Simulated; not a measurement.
# Strength of the O–H bond: SiH(CH3)(OH)2 → SiH(CH3)(OH)O + H

Gas-phase species: SiH(CH3)(OH)2, singlet; SiH(CH3)(OH)O, doublet; H atom, doublet. The bond broken is the one whose loss leaves SiH(CH3)(OH)O `C[SiH]([O])O`, relaxed to its own shape; its unpaired electron may spread away from that site.

Shapes, held fixed at every level: PBE0-D4/def2-TZVP. Flexible molecules stand in one conformer, not always the lowest. Programs: an electronic-structure code. The zero-point and thermal change to 298 K, harmonic and unscaled (PBE0-D4/def2-TZVP), is -27.5 kJ/mol.

Task: Estimate ΔH(298 K) of this reaction.

Result: The highest level, CCSD(T)/CBS estimate, gives ΔH(298 K) = +505.8 kJ/mol; the levels span +352.0 to +528.5. The column of differences is taken from that level and isn't an error. Hartree–Fock misses the correlation of the pair that is broken and comes out low. No measured value is set beside it here. Open shells run unrestricted. The CBS estimate extrapolates MP2 from def2-TZVPP and def2-QZVPP and adds CCSD(T) − MP2 in the triple-zeta set, cores frozen.

```
                level                   kind  ΔH(298 K) (kJ/mol)  less CCSD(T)/CBS estimate
          HF/def2-SVP           Hartree–Fock              +352.0                     -153.8
     SPW92/def2-TZVPP                    LDA              +528.5                      +22.7
 r2SCAN-D4/def2-TZVPP               meta-GGA              +470.6                      -35.2
r2SCAN0-D4/def2-TZVPP          global hybrid              +472.1                      -33.7
    B2PLYP/def2-TZVPP          double hybrid              +488.1                      -17.7
   CCSD(T)/def2-TZVPP  coupled cluster or CI              +492.1                      -13.7
 CCSD(T)/CBS estimate  coupled cluster or CI              +505.8                        0.0
```

Timing: 22 timed runs behind this took 0.05 s to 3.1 min of wall time each (median 3.7 s), on 2 to 4 threads of AMD EPYC 7B13 (where recorded). Among them: r2SCAN/def2-TZVPP single point, 0.5 s on 2 threads; CCSD(T)/def2-TZVPP single point (2 runs, 9 to 10 atoms), 39 s to 3.1 min each on 2 to 4 threads. Launch command of the longest: `dft run in.yaml --threads 4 --pin off --events-out ev --progress --plain --max-ram 10444MiB`. The times give a sense of scale, and aren't a controlled comparison. Some hosts were shared with other jobs. The program was a development build.
